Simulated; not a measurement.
Someone proposes this structure and relaxes it. Ge2F4, start arrangement: two intended bridges, folded.

```xyz
6

Ge    -0.1835    -0.2406    -1.2000
Ge    -0.1835    -0.2406     1.2000
F     -0.1835    -0.2406    -2.9700
F     -0.1835    -0.2406     2.9700
F      1.3045    -0.2406     0.0000
F     -0.5704     1.2028     0.0000
```
Charge 0, spin multiplicity 1.

Q: Where does a relaxation with PBE-D3(BJ)/def2-TZVP, restricted take it?

A: After 15 energy evaluations the energy has fallen by 84.9 kcal/mol and the atoms rearrange to a non-planar, doubly bridged dimer with both terminal F on the same side, 6 bonds (2 F with 1 neighbour, 2 F with 2 neighbours, 2 Ge with 3 neighbours). Against the start: the same six Ge–F bonds are kept, and the Ge1–Ge2 distance lengthens (2.40 → 3.17 Å). The end point (C2v): minimum.

Final geometry:
```xyz
6

Ge    -0.3510    -0.4562    -1.5863
Ge    -0.3510    -0.4562     1.5863
F      0.7236     0.9401    -1.7096
F      0.7236     0.9401     1.7096
F      0.6132    -1.2427     0.0000
F     -1.3582     0.2746     0.0000
```

Bonds are judged by distance (1.2 times the sum of covalent radii, 1.32 for bridging hydrogen, 1.5 where pieces are held stiffly; atoms across a flat four-ring of two O, N, S or halogen bridges, and doubly bridged s-block atoms, are not joined).
